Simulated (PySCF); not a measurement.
Isomers of C4H5NOS. Theory: PySCF, PBE0-D3(BJ)/def2-SVP geometry optimisation, gas phase. One conformer each; no zero-point energy, no entropy. No frequencies were run at this level. Point groups hold within 0.08 Å.

Task: Order them by energy at this level, lowest first, and give relative energies in kJ/mol.
A. `[CH3:1][S:2][c:3]1[cH:4][cH:5][n:6][o:7]1` with C1–S2–C3–C4 180°
B. `[OH:1][CH2:2][c:3]1[cH:4][n:5][s:6][cH:7]1` with H–O1–C2–C3 60°, O1–C2–C3–C4 -157°

Result: B (0.0), A (88.8).

As drawn, the lower has an O–H bond, which the higher lacks; the higher has an N–O linkage, which the lower lacks.

```csv
SMILES,E (Eh),E rel (kJ/mol),dipole (D),point group,"A, B, C (MHz)"
OCc1cnsc1,-682.78577,0.0,1.65,C1,"5806, 1488, 1210"
CSc1ccno1,-682.75196,88.8,1.82,Cs,"5913, 1628, 1287"
```

Time and hardware: of two timed runs behind this (PBE0-D3(BJ)/def2-SVP geometry optimisation; inputs of 12 atoms), the shorter took 58 s of wall time and the longer 61 s, on one thread (processor not recorded).
